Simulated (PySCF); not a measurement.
tin atom (Sn), triplet (all electrons, no relativity).

The PySCF input:
```python
from pyscf import gto, scf

mol = gto.Mole()
mol.atom = '''
    Sn    0.000000    0.000000    0.000000
'''
mol.basis = 'sto-3g'
mol.charge = 0
mol.spin = 2
mol.verbose = 4
mol.build()

mf = scf.UHF(mol)
mf.kernel()
mf.analyze()
```

Task: Predict the total energy from HF/STO-3G (PySCF).

Result: -11926.412266 Ry

Task: What is the computed <S^2> (HF/STO-3G)?

Result: 2.000

These values belong to the state on which the SCF converged, which isn't shown to be the lowest.
